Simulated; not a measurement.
Geometry (Å), basis def2-TZVPD:
```xyz
3

C      0.05376    -0.05495     0.69376
F      0.56897     0.96305    -0.20190
F     -0.60482    -0.92641    -0.26060
```

Output of a run of the program:

```
Functional definition: wB97X
integrals: 0.03 GiB planned
568 factors; their error is unknown
integrals: 0.07 GiB planned
151 factors; integrals over basis functions are off by at most 5.3e-5 eV
mean field: 0.36 GiB planned
mean field evaluation 1: about -6466.1911 eV, gradient 4.0e1 eV
mean field evaluation 2: about -6463.7861 eV, gradient 6.1e1 eV
mean field evaluation 4: about -6468.8075 eV, gradient 6.3e-1 eV
mean field evaluation 8: about -6468.8152 eV, gradient 2.8e-1 eV
mean field evaluation 16: about -6468.8153 eV, gradient 1.5e-5 eV
mean field -6468.81525964 eV, -237.7245760714 hartree, gradient 1.4e-5 eV, S^2 0.000000; 0 other end points of the search recorded, 0 dependent functions left out
reference -6468.81522046 eV, -237.7245746313 hartree; 12, 12 occupied and 105, 105 virtual orbitals, 568 factors
Total energy: -6468.81522046 eV, -237.7245746313 hartree
```

**Question.** Write an input that produces this run.

**Answer.** One answer among several that fit: 
Input:
```yaml
crystal:
  periodic: [false, false, false]
  atoms:
    - {symbol: C, position_ang: [0.05376432, -0.05495473, 0.69375621]}
    - {symbol: F, position_ang: [0.56897243, 0.96305033, -0.20189947]}
    - {symbol: F, position_ang: [-0.60481531, -0.92641384, -0.26060467]}
basis:
  gaussian:
    orbitals: def2-TZVPD
hamiltonian:
  xc: {name: wB97X}
```
